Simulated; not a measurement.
Saddle point of C2H9AlF2O, singlet (C₂H₇AlO ([CH3][Al]([CH3])[OH]) + HF + HF → CH₄AlFO ([CH3][Al]([OH])[F]) + CH₄ + HF; bonds formed: C2–H7, H5–F8; dative contacts that become bonds: Al1–F6; bonds broken: Al1–C2, H5–F6, H7–F8), PBE0-D4/def2-TZVP structure:

Al1  (-0.341, 0.374, -0.189)
C2  (1.540, -0.322, 0.183)
C3  (-1.220, -0.589, -1.634)
O4  (-0.269, 2.074, -0.054)
H5  (-0.617, -0.164, 2.099)
F6  (-1.333, -0.152, 1.367)
H7  (1.008, -0.123, 1.653)
F8  (0.588, -0.149, 2.610)
H9  (2.372, -0.072, 0.854)
H10  (1.851, 0.204, -0.732)
H11  (1.600, -1.393, -0.021)
H12  (-0.717, -0.420, -2.591)
H13  (-2.259, -0.268, -1.759)
H14  (-1.236, -1.669, -1.461)
H15  (-0.966, 2.668, -0.324)
(Å)

Energies are electronic, without zero-point energy. Barriers and step energies count from the start structure reached by relaxing down the imaginary mode; all methods use the PBE0-D4 structures, on which another method's saddle can fall below an end. Basis: def2-TZVPP, with def2-QZVPP for the basis limit; cores frozen in the correlated methods. B3LYP uses VWN-RPA correlation. Extrapolation: Hartree–Fock as exp(−7.88 √X), correlation as X^−2.97.

```json
{"method": "SPW92", "barrier (kcal/mol)": "-4.49", "step energy (kcal/mol)": "-28.08"}
{"method": "PBE-D4", "barrier (kcal/mol)": "?", "step energy (kcal/mol)": "-35.64"}
{"method": "BLYP-D4", "barrier (kcal/mol)": "0.91", "step energy (kcal/mol)": "-40.03"}
{"method": "r2SCAN-D4", "barrier (kcal/mol)": "-0.30", "step energy (kcal/mol)": "-37.25"}
{"method": "B97M-V", "barrier (kcal/mol)": "3.08", "step energy (kcal/mol)": "-39.92"}
{"method": "PBE0-D4", "barrier (kcal/mol)": "0.96", "step energy (kcal/mol)": "-36.66"}
{"method": "B3LYP-D4", "barrier (kcal/mol)": "1.92", "step energy (kcal/mol)": "-40.35"}
{"method": "r2SCAN0-D4", "barrier (kcal/mol)": "1.03", "step energy (kcal/mol)": "-37.83"}
{"method": "BHLYP-D4", "barrier (kcal/mol)": "3.90", "step energy (kcal/mol)": "-41.79"}
{"method": "CAM-B3LYP-D4", "barrier (kcal/mol)": "?", "step energy (kcal/mol)": "-39.49"}
{"method": "wB97X-V", "barrier (kcal/mol)": "2.26", "step energy (kcal/mol)": "-38.82"}
{"method": "wB97M-V", "barrier (kcal/mol)": "2.52", "step energy (kcal/mol)": "-38.02"}
{"method": "B2PLYP", "barrier (kcal/mol)": "2.45", "step energy (kcal/mol)": "-40.49"}
{"method": "PBE-QIDH", "barrier (kcal/mol)": "2.09", "step energy (kcal/mol)": "-37.79"}
{"method": "RPA on PBE", "barrier (kcal/mol)": "2.89", "step energy (kcal/mol)": "-38.43"}
{"method": "HF", "barrier (kcal/mol)": "9.26", "step energy (kcal/mol)": "-48.17"}
{"method": "MP2", "barrier (kcal/mol)": "?", "step energy (kcal/mol)": "-38.83"}
{"method": "CCSD", "barrier (kcal/mol)": "4.19", "step energy (kcal/mol)": "-40.13"}
{"method": "CCSD(T)", "barrier (kcal/mol)": "3.17", "step energy (kcal/mol)": "-38.67"}
```

Question: Fill in the withheld barriers. (To be estimated.)

Answer: By the calculation: CAM-B3LYP-D4 1.67; PBE-D4 -0.62; MP2 2.23 kcal/mol. Each is the energy of the saddle less that of the start structure, by the same method.

For comparison, the barrier by CCSD(T) at an estimated basis limit (MP2 extrapolated from triple and quadruple zeta, plus CCSD(T) − MP2 in triple zeta) is 3.33 kcal/mol.

The T1 diagnostic stays at or below 0.011.

Labels in which every atom is bracketed show which atoms are joined, not bond orders.

For scale, one of the runs: CCSD(T)/def2-TZVPP, 323 basis functions, launched by `dft run in.yaml --threads 4 --pin off --events-out ev --progress --plain --max-ram 46080MiB --backend cuda --devices 0, --max-vram 37GiB`. The run took 8 s on 4 CPU threads of an AMD EPYC 7R13 and a share of one NVIDIA H100 (shared host), with 0.87 GiB of host memory at its peak.
